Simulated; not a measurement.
One change: `C[O][Y]([NH2])[NH2]` becomes `[NH2][Y]([NH2])[Cl]`.

PBE0-D4/def2-TZVP geometries, multiplicity 1. Each molecule was computed in one conformer, which needn't be the lowest.

Elements past krypton have def2 core potentials.

```json
{"property": "LUMO energy (ωB97M-V/def2-TZVPP) / eV", "`C[O][Y]([NH2])[NH2]`": "-0.01"}
{"property": "size of the dipole moment (B3LYP/def2-TZVPP) / D", "`C[O][Y]([NH2])[NH2]`": "0.14"}
{"property": "HOMO–LUMO gap (PBE0/def2-TZVPP) / eV", "`C[O][Y]([NH2])[NH2]`": "5.17"}
{"property": "LUMO energy (B3LYP/def2-TZVPP) / eV", "`C[O][Y]([NH2])[NH2]`": "-1.55"}
{"property": "HOMO energy (B3LYP/def2-TZVPP) / eV", "`C[O][Y]([NH2])[NH2]`": "-6.18"}
{"property": "HOMO–LUMO gap (B3LYP/def2-TZVPP) / eV", "`C[O][Y]([NH2])[NH2]`": "4.62"}
```

(1) Give the same properties after the change, and the shifts. (Estimate.)

Results:

(1) Computed: 
```
                                        property  `[NH2][Y]([NH2])[Cl]`  shift
           LUMO energy (ωB97M-V/def2-TZVPP) / eV                  -0.33  -0.32
size of the dipole moment (B3LYP/def2-TZVPP) / D                   3.18   3.04
            HOMO–LUMO gap (PBE0/def2-TZVPP) / eV                   5.36   0.19
             LUMO energy (B3LYP/def2-TZVPP) / eV                  -1.98  -0.43
             HOMO energy (B3LYP/def2-TZVPP) / eV                  -6.78  -0.60
           HOMO–LUMO gap (B3LYP/def2-TZVPP) / eV                   4.80   0.18
```

With PBE0 the HOMO falls by 0.60 eV and the LUMO falls by 0.41 eV, so the gap widens by about 0.19 eV. PBE moves the HOMO by -0.60 eV and ωB97M-V by -0.59 eV. Dipoles are sizes alone; their direction can turn.

B3LYP here is the variant with VWN-RPA as its local correlation; programs differ in this.

Wall-clock times of runs on species here (8 to 12 atoms): PBE0-D4/def2-TZVPP single point (2 runs), 2.4 to 8.5 s each; B97M-V/def2-TZVPP single point (2 runs), 8 to 22 s each; wB97M-V/def2-TZVPP single point (2 runs), 11 to 37 s each; PBE0-D4/def2-TZVP relaxation (2 runs), 18 s to 3.3 min each; PBE0-D4/def2-TZVP vibrational analysis (2 runs), 74 s to 7 min each. They ran on 4 threads of AMD EPYC or Arm Neoverse V1. The hosts were shared, and the program was a development build.
